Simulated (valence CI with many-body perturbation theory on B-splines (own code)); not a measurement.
From CI to CI+MBPT in Ds27+

Calculated by relativistic CI+MBPT: five valence electrons over a frozen Dirac-Fock core [Xe] 4f14 5d10, a basis of 7 s, 7 p, 7 d, 7 f, 4 g, 2 h functions for each j, with the one-electron correlation potential Σ1 (screened to all orders), the two-electron term Σ2, the three-electron term Σ3, Breit, model QED; selected single and double excitations, second order for the rest, scaled by the run's own slope (own B-spline code, finite nucleus).

No measured spectrum was set against this ion. As an estimate, large intervals hold to a few tenths of a per cent, small ones and those within an open d or f shell to about a per cent. Core correlation moves these levels by up to 25000 cm⁻¹, and in measured spectra 5 to 20 % of such shifts remained as error; rates that hang on mixing are uncertain with them. Among the levels kept, up to 390 cm⁻¹ of a level comes from second order outside the variational space, and about a tenth of that is noise between levels of different J, which matters for small intervals. The start configuration was taken from a lighter ion of the sequence.

Each rung adds one term. CI alone is the Dirac-Coulomb CI over the frozen core; QED comes last and gives the full result, which names the levels. Energies are above (5f5/2^4 6s) J=7/2 on the same rung, in eV. A blank means that the level has no clear partner on that rung.

Levels are named by their leading jj configuration (3d3/2^4 stands for four electrons in 3d with j = 3/2), which in mixed levels can hold well under half, so a name can repeat and another be missing. Letters in brackets count levels of one name in rising energy.

| Level | CI alone | + Σ1 | + Σ2 | + Σ3 | + Breit | Full |
| --- | --- | --- | --- | --- | --- | --- |
| (5f5/2^3 6s^2) J=9/2 | -1.8714 | -2.2451 | -0.0960 | -0.1318 | 0.4991 | 1.199 |
| (5f5/2^4 6s) J=9/2 | 1.515 | 1.518 | 1.654 | 1.630 | 1.616 | 1.614 |
| (5f5/2^4 6s) J=3/2 | 3.010 | 3.002 | 2.955 | 2.991 | 3.030 | 3.027 |
| (5f5/2^4 6s) J=5/2 | 3.504 | 3.501 | 3.543 | 3.564 | 3.590 | 3.587 |
| (5f5/2^5) J=5/2 |  |  | 4.107 | 4.079 | 4.038 | 3.626 |
| (5f5/2^3 6s^2) J=3/2 | 1.195 | 0.8280 | 2.867 | 2.866 | 3.534 | 4.233 |
| (5f5/2^3 5f7/2 6s) J=11/2 [a] | 5.954 | 6.107 | 6.312 | 6.314 | 6.119 | 6.146 |
| (5f5/2^3 5f7/2 6s) J=9/2 [a] | 6.346 | 6.472 | 6.643 | 6.627 | 6.478 | 6.498 |
| (5f5/2^3 6s^2) J=5/2 |  |  | 6.300 | 6.195 | 6.300 | 6.705 |
| (5f5/2^3 5f7/2 6s) J=1/2 | 7.025 | 7.168 | 7.258 | 7.310 | 7.183 | 7.208 |
| (5f5/2^3 5f7/2 6s) J=7/2 [a] | 7.438 | 7.571 | 7.691 | 7.698 | 7.557 | 7.580 |
| (5f5/2^2 5f7/2 6s^2) J=11/2 | 4.435 | 4.217 | 6.477 | 6.440 | 6.878 | 7.590 |
| (5f5/2^3 5f7/2 6s) J=3/2 [a] | 7.767 | 7.911 | 7.978 | 8.017 | 7.880 | 7.905 |
| (5f5/2^3 5f7/2 6s) J=13/2 [a] | 8.038 | 8.208 | 8.316 | 8.305 | 8.065 | 8.093 |
| (5f5/2^3 5f7/2 6s) J=5/2 [a] | 8.169 | 8.312 | 8.366 | 8.392 | 8.246 | 8.271 |
| (5f5/2^4 6s) J=1/2 | 8.442 | 8.460 | 8.299 | 8.328 | 8.371 | 8.371 |
| (5f5/2^3 5f7/2 6s) J=9/2 [b] | 8.585 | 8.724 | 8.995 | 8.960 | 8.796 | 8.815 |
| (5f5/2^3 5f7/2 6s) J=15/2 [a] | 8.985 | 9.144 | 9.157 | 9.135 | 8.885 | 8.910 |
| (5f5/2^3 5f7/2 6s) J=7/2 [b] | 8.729 | 8.881 | 9.004 | 9.047 | 8.896 | 8.922 |

(1) How does the ionisation energy move along the ladder, and which term matters most?

Answers

(1) CI alone 708.03, + Σ1 711.25, + Σ2 712.67, + Σ3 712.42, + Breit 711.56, + QED 710.95 eV. The largest step is Σ1, 3.22 eV.

Time and hardware: the calculation behind this needed 23 min of wall time on one thread of Intel Xeon at 2.3 GHz. The host was shared with other jobs.
